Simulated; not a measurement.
Species: La3+. Configuration: [Xe] (the NIST ground configuration). Calculated with a radial shooting solver on a logarithmic mesh with Libxc functionals: Dirac Kohn-Sham, PBE, spin-unpolarised, spherical densities, point nucleus.

Normalised radial functions P(r) = r R(r) (large component), r in bohr:

r           4p1/2    4d3/2
0.001012   0.0047   0.0000
0.001169   0.0056   0.0000
0.001339   0.0067   0.0000
0.001547   0.0080   0.0000
0.001772   0.0095   0.0000
0.00203    0.0113   0.0001
0.002345   0.0137   0.0001
0.002687   0.0165   0.0001
0.003103   0.0201   0.0002
0.003555   0.0243   0.0002
0.004072   0.0295   0.0003
0.004703   0.0363   0.0005
0.005388   0.0442   0.0006
0.006223   0.0544   0.0009
0.00713    0.0663   0.0013
0.008168   0.0808   0.0019
0.009433   0.0994   0.0028
0.01081    0.1205   0.0039
0.01248    0.1473   0.0057
0.0143     0.1772   0.0081
0.01638    0.2118   0.0115
0.01892    0.2537   0.0166
0.02168    0.2980   0.0234
0.02503    0.3487   0.0333
0.02868    0.3986   0.0461
0.03286    0.4475   0.0635
0.03795    0.4939   0.0881
0.04348    0.5269   0.1187
0.05021    0.5428   0.1604
0.05753    0.5317   0.2100
0.06591    0.4869   0.2703
0.07612    0.3952   0.3454
0.0872     0.2627   0.4251
0.09991    0.0872   0.5094
0.1154    -0.1354   0.5960
0.1322    -0.3606   0.6649
0.1527    -0.5828   0.7098
0.1749    -0.7400   0.7104
0.2004    -0.8078   0.6555
0.2314    -0.7480   0.5246
0.2651    -0.5518   0.3281
0.3062    -0.2077   0.0503
0.3508     0.2058  -0.2578
0.4019     0.6423  -0.5790
0.4642     1.0490  -0.8910
0.5318     1.3121  -1.1184
0.6142     1.4165  -1.2530
0.7036     1.3488  -1.2656
0.8061     1.1551  -1.1749
0.931      0.8771  -0.9953
1.067      0.6087  -0.7846
1.232      0.3685  -0.5592
1.411      0.2045  -0.3729
1.617      0.1004  -0.2271
1.867      0.0407  -0.1204
2.139      0.0148  -0.0589
2.471      0.0042  -0.0240
2.831      0.0011  -0.0089
3.243      0.0002  -0.0028
3.745      0.0000  -0.0007
4.291      0.0000  -0.0001
4.955      0.0000  0.0000
5.677      0.0000  0.0000

4p1/2: eigenvalue -235.07 eV, 2 radial nodes at r = 0.106, 0.329 bohr, <r> = 0.674 bohr, 90 % of the charge inside 0.981 bohr. 4d3/2: eigenvalue -128.77 eV, 1 radial node at r = 0.313 bohr, <r> = 0.762 bohr, 90 % of the charge inside 1.14 bohr.

Run time: the run behind this took 0.17 s (wall time) on one thread (processor not recorded).
